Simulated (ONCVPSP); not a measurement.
H (Z = 1): ONCV pseudisation with PBE, fully relativistic reference atom.

ONCVPSP 4.0.1 was run on this input:

```
# ATOM AND REFERENCE CONFIGURATION
# atsym  z   nc   nv     iexc    psfile
  H 1.00    0    1        4      upf
#
#   n    l    f
    1    0    1.00
#
# PSEUDOPOTENTIAL AND OPTIMIZATION
# lmax
    1
#
#   l,   rc,      ep,       ncon, nbas, qcut
    0    0.95    0.00    4    7    8.90
    1    0.75    0.44    5    8   12.20
#
# LOCAL POTENTIAL
# lloc, lpopt,  rc(5),   dvloc0
    4    5    0.65    0.00
#
# VANDERBILT-KLEINMAN-BYLANDER PROJECTORs
# l, nproj, debl
    0    2    1.60
    1    2    0.60
#
# MODEL CORE CHARGE
# icmod, fcfact, rcfact
    0    0.00    0.00
#
# LOG DERIVATIVE ANALYSIS
# epsh1, epsh2, depsh
   -2.00    5.00    0.02
#
# OUTPUT GRID
# rlmax, drl
    6.00    0.01
#
# TEST CONFIGURATIONS
# ncnf
    1
# nvcnf
#   n    l    f
    1
    1    0    0.50
#
```

Command:

```bash
oncvpspr.x < H.dat > H.out
```

Resulting log (shortened: citation, most of the input echo, consistency checks and plot data are left out):

```
ONCVPSP  (Optimized Norm-Conservinng Vanderbilt PSeudopotential)
relativistic version 4.0.1

#   n    l    f        energy (Ha)
    1    0    1.00    -2.3860181D-01

Reference configufation results
  iterations    20
  all-electron total energy (Ha)   -4.58934600D-01

Begin loop to  construct optimized pseudo wave functions
and semi-local pseudopoentials for all angular momenta

   Wellstate for l =  0  n =  2 kap= -1
     eigenvalue =   1.3614
     asymptotic potential =   1.8614
     half-point radius =  2.3288

Calculating optimized projector #   1

 for l=   0

    Fraction of norm inside rc  0.271848
    Optimizing pswf for qcut=   8.90 a_B^-1,  ecut=  39.60 Ha
    Residual kinetic energy error=  1.48D-05 Ha

    Energy error per electron        Cutoff
         Ha          eV             Ha
         0.01000     0.27211        9.76
         0.00100     0.02721       21.22
         0.00010     0.00272       31.38
         0.00001     0.00027       43.67

Calculating optimized projector #   2

 for l=   0

    Fraction of norm inside rc  0.186612
    Optimizing pswf for qcut=   8.90 a_B^-1,  ecut=  39.60 Ha
    Residual kinetic energy error=  3.33D-05 Ha

    Energy error per electron        Cutoff
         Ha          eV             Ha
         0.01000     0.27211       12.66
         0.00100     0.02721       24.51
         0.00010     0.00272       35.06
         0.00001     0.00027       46.02

   Wellstate for l =  1  n =  2 kap= -2
     eigenvalue =   0.4400
     asymptotic potential =   0.9400
     half-point radius =  3.4464

   Wellstate for l =  1  n =  3 kap= -2
     eigenvalue =   1.0400
     asymptotic potential =   1.5400
     half-point radius =  4.3138

Calculating optimized projector #   1

 for l=   1

    Fraction of norm inside rc  0.008892
    Optimizing pswf for qcut=  12.20 a_B^-1,  ecut=  74.38 Ha
    Residual kinetic energy error=  9.35D-08 Ha

    Energy error per electron        Cutoff
         Ha          eV             Ha
         0.01000     0.27211        2.18
         0.00100     0.02721        5.16
         0.00010     0.00272       13.48
         0.00001     0.00027       29.74

Calculating optimized projector #   2

 for l=   1

    Fraction of norm inside rc  0.012563
    Optimizing pswf for qcut=  12.20 a_B^-1,  ecut=  74.38 Ha
    Residual kinetic energy error=  1.36D-07 Ha

    Energy error per electron        Cutoff
         Ha          eV             Ha
         0.01000     0.27211        3.01
         0.00100     0.02721        6.84
         0.00010     0.00272       16.42
         0.00001     0.00027       34.37

   Wellstate for l =  1  n =  2 kap=  1
     eigenvalue =   0.4400

   Wellstate for l =  1  n =  3 kap=  1
     eigenvalue =   1.0400

Calculating optimized projector #   1

 for l=   1

    Fraction of norm inside rc  0.008893
    Optimizing pswf for qcut=  12.20 a_B^-1,  ecut=  74.38 Ha
    Residual kinetic energy error=  9.39D-08 Ha

    Energy error per electron        Cutoff
         Ha          eV             Ha
         0.01000     0.27211        2.18
         0.00100     0.02721        5.16
         0.00010     0.00272       13.49
         0.00001     0.00027       29.77

Calculating optimized projector #   2

 for l=   1

    Fraction of norm inside rc  0.012565
    Optimizing pswf for qcut=  12.20 a_B^-1,  ecut=  74.38 Ha
    Residual kinetic energy error=  1.36D-07 Ha

    Energy error per electron        Cutoff
         Ha          eV             Ha
         0.01000     0.27211        3.01
         0.00100     0.02721        6.85
         0.00010     0.00272       16.43
         0.00001     0.00027       34.40

Construct Vanderbilt / Kleinmman-Bylander projectors

B matrix Hermiticity error, ll=  0  kap= -1
   1   2    3.4195D-05

  Orthonormal projector coefficients -1.7211E+00 -5.3845E-01

B matrix Hermiticity error, ll=  1  kap= -2
   1   2    6.0742D-07

  Orthonormal projector coefficients -5.2948E+01 -4.9666E-01

B matrix Hermiticity error, ll=  1  kap=  1
   1   2    6.0743D-07

  Orthonormal projector coefficients -5.1363E+01 -4.9658E-01

 Orthonormal scalar projector coefficients, l =  1
 -5.2419E+01 -4.9665E-01 -1.3083E-06 -5.6328E-09

 Orthonormal spin-orbit projector coefficients, l =  1
 -1.0580E+00  1.1414E-03  1.1691E-04 -5.4359E-06

Pseudoatom total energy   -0.458779

Diagnostic tests using Vanderbilt-Kleinman-Bylander pseudopotentials
  relativistic with J = L +/- 1/2 projectors

   l  kap   rcore       rmatch      e in        delta e    norm test   slope test

   0  -1   0.9554757   0.9844860  -0.2386018  -0.0000028   1.0000080   0.9999822
   0  -1   0.9554757   0.9844860   1.3613982  -0.0000005   1.0000624   1.0000624

   1  -2   0.7521430   0.7749797   0.4400000  -0.0001087   1.0000494   1.0000494
   1   1   0.7521430   0.7749797   0.4399891  -0.0000941   1.0000494   1.0000494
   1  -2   0.7521430   0.7749797   1.0400000  -0.0001094   1.0000545   1.0000545
   1   1   0.7521430   0.7749797   1.0399895  -0.0000947   1.0000544   1.0000544

Diagnostic tests using Vanderbilt-Kleinman-Bylander pseudopotentials
  relativistic with scalar and spin-orbit non-local projectors

   l  kap   rcore       rmatch      e in        delta e    norm test   slope test

   0  -1   0.9554757   0.9844860  -0.2386018  -0.0000028   1.0000080   0.9999822
   0  -1   0.9554757   0.9844860   1.3613982  -0.0000005   1.0000624   1.0000624

   1  -2   0.7521430   0.7749797   0.4400000  -0.0001553   1.0000495   1.0000495
   1   1   0.7521430   0.7749797   0.4399891   0.0000022   1.0000492   1.0000492
   1  -2   0.7521430   0.7749797   1.0400000  -0.0001561   1.0000546   1.0000546
   1   1   0.7521430   0.7749797   1.0399895   0.0000018   1.0000543   1.0000543

Ghost test for J = L + 1/2

 Testing for bound ghosts
   n   l    E NL Schr. Eq   E Basis Diag.   E Cutoff

   1   0       -0.238605       -0.128791    204.30

 Testing for highly-localized positive-energy ghosts
       l    <radius>/rc     E Basis Diag.   E Cutoff

Ghost test for J = L - 1/2

 Testing for bound ghosts
   n   l    E NL Schr. Eq   E Basis Diag.   E Cutoff

   1   0       -0.238605       -0.128791    204.30

 Testing for highly-localized positive-energy ghosts
       l    <radius>/rc     E Basis Diag.   E Cutoff

Test configuration 0

   n   l kap    f        eae           eps        diff
   1   0  -1  1.0000   -0.23860181   -0.23860464   -2.84E-06

    Total energies and differences
      AE_ref= -4.58934600E-01  AE_tst= -4.58934600E-01  dif=  0.00E+00
      PS_ref= -4.58779489E-01  PS_tst= -4.58779489E-01  dif= -2.44E-15
      PSP excitation error=  2.44E-15

Test configuration 1

   n   l kap    f        eae           eps        diff
   1   0  -1  0.5000   -0.46601318   -0.46591169    1.01E-04

    Total energies and differences
      AE_ref= -4.58934600E-01  AE_tst= -2.83946892E-01  dif=  1.75E-01
      PS_ref= -4.58779489E-01  PS_tst= -2.83809861E-01  dif=  1.75E-01
      PSP excitation error=  1.81E-05
```

The run took about 2.6 s on one core of a shared server CPU.
